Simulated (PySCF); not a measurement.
Match the calculated data to a structure.

All candidates are C5H5FO3.

* 13C NMR: chemical shifts (computed TMS as zero) by class: 162.3 (1 C), 160.6 (1 C), 148.0 (1 C), 106.1 (1 C), 101.6 (1 C) ppm [GIAO PBE0/pcSseg-1]
* Rotational structure: rotational constants A, B, C: 4.149, 0.750, 0.635 GHz [GFN2-xTB]
* 1H NMR: chemical shifts (computed TMS as zero) by class: 8.06 (1 H), 7.61 (1 H), 7.22 (1 H), 5.20 (1 H), 4.83 (1 H) ppm [GIAO PBE0/pcSseg-1]
* NMR, other nuclei: isotropic shieldings of nuclei other than C and H, by class: -104 (1 O), 118 (1 O), 152 (1 O), 311 (1 F) ppm [GIAO PBE0/pcSseg-1]
* Dipole: 2.68 D [PBE0/pcSseg-1]

The electronic properties come from PySCF, for the isolated species, density fitting. Levels stand in brackets. One conformer (not necessarily the lowest) at the GFN2-xTB geometry, without solvent, vibrations or thermal averaging. NMR values are class means; diastereotopic atoms form classes of their own.

Question: Which candidate is it?
A. `CO[C@H]1C=C(F)OC1=O`
B. `C=CO/C(F)=C\OC=O`
C. `COC1=C(F)OC=CO1`

Answer: B. It is `C=CO/C(F)=C\OC=O`. Numbering: `[CH2:1]=[CH:2][O:3]/[C:4]([F:5])=[CH:6]\[O:7][CH:8]=[O:9]`. Its formula, C5H5FO3, gives 3 degrees of unsaturation: 0 rings and 3 π bonds in the structure found. 5 carbons fall into 5 classes; from least to most shielded: vinylic C–F carbon [C4] (162.3 ppm), ester carbonyl carbon [C8] (160.6 ppm), vinylic carbon bearing oxygen [C2] (148.0 ppm), vinylic carbon bearing oxygen [C6] (106.1 ppm), terminal =CH2 carbon [C1] (101.6 ppm). Hydrogen classes from least to most shielded: 1 H on an ester carbonyl carbon, C8 (8.06 ppm), 1 H on a vinylic carbon bearing oxygen, C6 (7.61 ppm), 1 H on a vinylic carbon bearing oxygen, C2 (7.22 ppm), 1 H on a terminal =CH2 carbon, C1 (5.20 ppm), 1 H on a terminal =CH2 carbon, C1 (4.83 ppm). The other shieldings belong to: -104 ppm, ester carbonyl oxygen [O9]; 118 ppm, ester single-bonded oxygen [O7]; 152 ppm, ether oxygen [O3]; 311 ppm, vinyl fluorine [F5]. The optimised geometry has point group Cs and is an asymmetric top.

The others, at the same levels:
- `COC1=C(F)OC=CO1` fails: its computed 13C shifts are 151.8 (1 C), 141.8 (1 C), 135.6 (1 C), 132.6 (1 C), 54.9 (1 C) ppm, 1H shifts are 5.79 (1 H), 5.65 (1 H), 3.76 (3 H) ppm and rotational constant A is 2.550 GHz (against 4.149 GHz).
- `CO[C@H]1C=C(F)OC1=O` fails: its computed 13C shifts are 175.5 (1 C), 171.7 (1 C), 84.6 (1 C), 83.0 (1 C), 58.8 (1 C) ppm, 1H shifts are 4.77 (1 H), 4.62 (1 H), 3.91 (3 H) ppm and rotational constant A is 3.342 GHz (against 4.149 GHz).

Each candidate is one conformer, not necessarily the lowest. The conformers computed, where there is a choice (atom-mapped SMILES and torsion angles):
- `[CH2:1]=[CH:2][O:3]/[C:4]([F:5])=[CH:6]\[O:7][CH:8]=[O:9]`: C1–C2–O3–C4 180°, C2–O3–C4–F5 0°, C4–C6–O7–C8 180°, C6–O7–C8–O9 0°
- `[CH3:1][O:2][C:3]1=[C:4]([F:5])[O:6][CH:7]=[CH:8][O:9]1`: C1–O2–C3–C4 168°
- `[CH3:1][O:2][C@H:3]1[CH:4]=[C:5]([F:6])[O:7][C:8]1=[O:9]`: C1–O2–C3–C4 173°

Cost: 4 timed runs behind this (inputs of 14 atoms) took 23 to 45 s of wall time each, on one thread of AMD EPYC 9R14 (where recorded). Some hosts were shared with other jobs, which can slow a run.
